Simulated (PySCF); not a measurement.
## Deuteron quadrupole couplings in `Cl[CH2][GeH]([GeH3])[GeH3]`

CH9ClGe3.
Geometry (PBE0-D3(BJ)/def2-SVP, Å), atoms numbered from 1 in this order:
```xyz
14
CH9ClGe3 angstrom
Cl    -0.8505   -1.0963    2.1928
C     -0.9266   -1.6493    0.4925
Ge    -0.0767   -0.2837   -0.6583
Ge    -1.3093    1.7783   -0.3477
Ge     2.2359   -0.0959    0.0444
H     -1.9838   -1.7971    0.2323
H     -0.4074   -2.6153    0.4275
H     -0.1689   -0.7683   -2.1246
H     -2.8219    1.4838   -0.3402
H     -1.0048    2.7568   -1.4981
H     -0.9210    2.4436    0.9826
H      2.8179   -1.5005    0.2955
H      3.0711    0.5954   -1.0499
H      2.3392    0.7279    1.3385
```

Level: PBE0/pcSseg-1 (PySCF, non-relativistic); Q(2H) = 0.00286 b; rigid geometry, the same for H and D, with no vibrational averaging.

**Question.** Give the electric field gradient Vzz (the principal value of largest size), its asymmetry and the 2H coupling at each hydrogen.

**Answer.** 
| atom | bonded to | bond length (Å) | Vzz (au) | η | χzz (kHz) |
| --- | --- | --- | --- | --- | --- |
| H6 | C2 | 1.099 | 0.2903 | 0.08 | 195 |
| H7 | C2 | 1.099 | 0.2904 | 0.08 | 195 |
| H8 | Ge3 | 1.547 | 0.1316 | 0.03 | 88 |
| H9 | Ge4 | 1.541 | 0.1338 | 0.00 | 90 |
| H10 | Ge4 | 1.541 | 0.1339 | 0.01 | 90 |
| H11 | Ge4 | 1.537 | 0.1352 | 0.02 | 91 |
| H12 | Ge5 | 1.541 | 0.1337 | 0.00 | 90 |
| H13 | Ge5 | 1.540 | 0.1340 | 0.01 | 90 |
| H14 | Ge5 | 1.537 | 0.1350 | 0.02 | 91 |

**Question.** Average by the element that carries the hydrogen.

**Answer.** on C: 195 kHz over 2 positions, mean bond length 1.099 Å; on Ge: 90 kHz over 7 positions, mean bond length 1.541 Å.

One conformer (not necessarily the lowest) at the PBE0-D3(BJ)/def2-SVP geometry, without solvent, vibrations or thermal averaging. The calculation is non-relativistic, for germanium too. With so small a basis the couplings can be 20 % off.

The PBE0/pcSseg-1 NMR shielding run behind this (14 atoms in its input) took 20 s of wall time on one thread (processor not recorded).
